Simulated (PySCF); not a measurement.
Two-component Hartree-Fock for Fr⁴³⁺ (francium, charge +43)

Start: [Kr] 4d8; 4d3/2 filled at m_j = -3/2, -1/2, +1/2, +3/2; 4d5/2 filled at m_j = -1/2, +1/2, +3/2, +5/2. Calculated with PySCF 2.14 in an even-tempered Gaussian basis (16 s from 5.5 bohr⁻², ratio 2.8; 14 p from 7.2 bohr⁻², ratio 2.8; 9 d from 7.2 bohr⁻², ratio 2.8; 3 f from 31 bohr⁻², ratio 3): generalised Hartree-Fock with the X2C-1e Hamiltonian and a Gaussian nucleus; one run each with spin-orbit coupling (SO) switched off, then screened by Boettger's factors.

```json
{"spinor shell": "1s1/2", "electrons": "2", "ε, spin-free (eV)": "-103681.3", "ε, screened SO (eV)": "-103625.1", "weight of nominal j (screened SO)": "1.000", "rms radius, screened SO (bohr)": "0.0166"}
{"spinor shell": "2s1/2", "electrons": "2", "ε, spin-free (eV)": "-20729.4", "ε, screened SO (eV)": "-20711.1", "weight of nominal j (screened SO)": "1.000", "rms radius, screened SO (bohr)": "0.0673"}
{"spinor shell": "2p1/2", "electrons": "2", "ε, spin-free (eV)": "-17858.7", "ε, screened SO (eV)": "-19984.1", "weight of nominal j (screened SO)": "1.000", "rms radius, screened SO (bohr)": "0.0566"}
{"spinor shell": "2p3/2", "electrons": "4", "ε, spin-free (eV)": "-17858.7", "ε, screened SO (eV)": "-17069.5", "weight of nominal j (screened SO)": "1.000", "rms radius, screened SO (bohr)": "0.0655"}
{"spinor shell": "3s1/2", "electrons": "2", "ε, spin-free (eV)": "-6626.8", "ε, screened SO (eV)": "-6620.4", "weight of nominal j (screened SO)": "1.000", "rms radius, screened SO (bohr)": "0.170"}
{"spinor shell": "3p1/2", "electrons": "2", "ε, spin-free (eV)": "-5801.3", "ε, screened SO (eV)": "-6294.9", "weight of nominal j (screened SO)": "1.000", "rms radius, screened SO (bohr)": "0.162"}
{"spinor shell": "3p3/2", "electrons": "4", "ε, spin-free (eV)": "-5801.3", "ε, screened SO (eV)": "-5612.2", "weight of nominal j (screened SO)": "1.000", "rms radius, screened SO (bohr)": "0.179"}
{"spinor shell": "3d3/2", "electrons": "4", "ε, spin-free (eV)": "-5015.6", "ε, screened SO (eV)": "-5099.7", "weight of nominal j (screened SO)": "1.000", "rms radius, screened SO (bohr)": "0.156"}
{"spinor shell": "3d5/2", "electrons": "6", "ε, spin-free (eV)": "-5015.6", "ε, screened SO (eV)": "-4954.8", "weight of nominal j (screened SO)": "1.000", "rms radius, screened SO (bohr)": "0.160"}
{"spinor shell": "4s1/2", "electrons": "2", "ε, spin-free (eV)": "-2881.5", "ε, screened SO (eV)": "-2879.2", "weight of nominal j (screened SO)": "1.000", "rms radius, screened SO (bohr)": "0.352"}
{"spinor shell": "4p1/2", "electrons": "2", "ε, spin-free (eV)": "-2575.8", "ε, screened SO (eV)": "-2735.1", "weight of nominal j (screened SO)": "1.000", "rms radius, screened SO (bohr)": "0.351"}
{"spinor shell": "4d3/2", "electrons": "4", "ε, spin-free (eV)": "-2270.4", "ε, screened SO (eV)": "-2294.9", "weight of nominal j (screened SO)": "0.996", "rms radius, screened SO (bohr)": "0.367"}
{"spinor shell": "4d5/2", "electrons": "4", "ε, spin-free (eV)": "-2270.4", "ε, screened SO (eV)": "-2251.6", "weight of nominal j (screened SO)": "0.998", "rms radius, screened SO (bohr)": "0.376"}
```

Problem. Where does 4p3/2 lie, and what is the 4p spin-orbit splitting (screened SO)?

Solution. At -2513.3 eV, 221.82 eV above 4p1/2.

```json
{"quantity": "E (hartree)", "spin-free": "-23056.24448", "screened SO": "-23114.56724"}
{"quantity": "M_J", "spin-free": "4", "screened SO": "4"}
{"quantity": "⟨J²⟩", "spin-free": "20.001", "screened SO": "20.001"}
{"quantity": "⟨L²⟩", "spin-free": "12.001", "screened SO": "13.325"}
{"quantity": "⟨S²⟩", "spin-free": "2.000", "screened SO": "1.891"}
```

Each row is a mean over spinors that exchange with the open shell spreads, by up to 24.906 eV (4p3/2).

Breit and QED terms are absent; they matter most for the inner s and p1/2 levels.

Densities and radii are taken from the X2C orbitals without a picture-change correction, which distorts them close to the nucleus.

Without spin-orbit coupling the j labels of p, d and f shells carry no meaning; the spin-free column gives the mean over the occupied spinors of each nl shell.

Run times: of two timed runs behind this, the shorter took 6.3 s of wall time and the longer 14 s, on one thread of Intel Xeon Platinum 8375C. The hosts were shared, so the times are rough. Work shared with other runs, such as the integrals, isn't counted.
